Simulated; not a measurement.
`C[N](C)[Ge][N](C)C` → `C[N](C)[GeH]` + `C=NC`  (β-hydride elimination)

Computed with an electronic-structure code on PBE0-D4/def2-TZVP structures; ΔE is electronic, products minus reactants. CCSD(T)/CBS adds triple-zeta CCSD(T) − MP2 to the extrapolated MP2 energy (def2 sets, frozen cores). DFT in def2-TZVPP. For Ge outer-core shells are correlated without core-valence functions, which leaves a few kJ/mol of doubt a bond. Scalar relativity is left out up to krypton. Each species was taken in one conformer, which may not be the lowest.

`C[N](C)[Ge][N](C)C`:

Z-matrix (Å, degrees):
```
C
N 1 1.439
H 1 1.089 2 110.9
H 1 1.100 2 112.7 3 121.6
H 1 1.099 2 110.2 3 -119.1
C 2 1.441 1 113.0 3 168.1
Ge 2 1.845 1 129.3 3 -3.6
H 6 1.099 2 111.9 1 66.6
H 6 1.094 2 110.4 1 -173.8
H 6 1.099 2 111.6 1 -53.7
N 7 1.845 2 101.8 1 -27.0
C 11 1.441 7 117.2 2 161.5
C 11 1.439 7 129.3 2 -27.0
H 12 1.099 11 111.6 7 119.2
H 12 1.099 11 111.9 7 -120.5
H 12 1.094 11 110.4 7 -1.0
H 13 1.089 11 110.9 7 -3.7
H 13 1.100 11 112.7 7 117.8
H 13 1.099 11 110.2 7 -122.8
```

`C[N](C)[GeH]`:

```xyz
11

C     0.597    1.044    0.706
N     0.021    0.201   -0.317
C    -0.420   -1.071    0.204
Ge   -0.077    0.797   -2.037
H     1.465    0.562    1.174
H    -0.130    1.255    1.501
H     0.922    1.994    0.278
H    -0.854   -1.674   -0.591
H    -1.173   -0.933    0.992
H     0.417   -1.625    0.649
H    -0.768   -0.551   -2.559
```

`C=NC`:

Z-matrix (Å, degrees):
```
C
N 1 1.439
H 1 1.093 2 109.0
H 1 1.093 2 109.1 3 116.1
H 1 1.100 2 113.7 3 -121.9
C 2 1.257 1 117.9 3 121.5
H 6 1.090 2 119.4 1 -179.9
H 6 1.100 2 123.2 1 0.1
```

| level | ΔE (kcal/mol) |
| --- | --- |
| PBE-D4 | 37.9 |
| r2SCAN-D4 | 39.1 |
| r2SCAN0-D4 | 40.8 |
| PBE-QIDH | 40.9 |
| revPBE | 28.1 |
| RPA@PBE/def2-TZVPP | 34.1 |
| CCSD/def2-TZVPP | 35.9 |
| CCSD(T)/def2-TZVPP | 36.7 |

What does CCSD(T)/CBS give? (Estimate.)

The calculation gave: +38.0 kcal/mol. The listed levels differ from it by -0.1, 1.1, 2.8, 2.9, -9.9, -3.9, -2.1, -1.3 kcal/mol.

Largest T1 diagnostic among the species: 0.016.

The D4 term adds +6.0 kcal/mol with B3LYP and +3.4 kcal/mol with PBE0; it sums over pairs of atoms, weighted by their polarisabilities, and B3LYP, whose exchange is more repulsive, gets the larger term. From r2SCAN to r2SCAN0 (25 % exact exchange), in def2-TZVPP and without D4, ΔE moves by +1.5 kcal/mol. At CCSD(T), def2-SVP lies −3.3 kcal/mol from the extrapolated value and def2-TZVPP −1.2 kcal/mol.

B3LYP here is the variant with VWN-RPA as its local correlation; programs differ in this.

CCSD(T)/CBS has its own doubt, a few kJ/mol and more with outer-core shells, so smaller differences from it don't rank the levels.

Wall times of runs on species here (8 to 19 atoms): PBE-D4/def2-TZVPP single point (3 runs), 1.1 to 3.9 s each on 2 to 4 threads, plus one NVIDIA H100 GPU for one of the runs; CCSD(T)/def2-SVP single point (3 runs), 1.7 to 11 s each on 2 to 4 threads, plus one NVIDIA H100 GPU for one of the runs; PBE0-D4/def2-TZVP relaxation (3 runs), 7.5 to 23 s each on 2 to 4 threads, plus one NVIDIA H100 GPU for one of the runs; PBE0-D4/def2-TZVP vibrational analysis (2 runs), 57 to 58 s each on 2 to 4 threads. They ran on AMD EPYC 7R13 or AMD EPYC 9R45 (where recorded). Some hosts and some GPUs were shared, and the program was a development build.
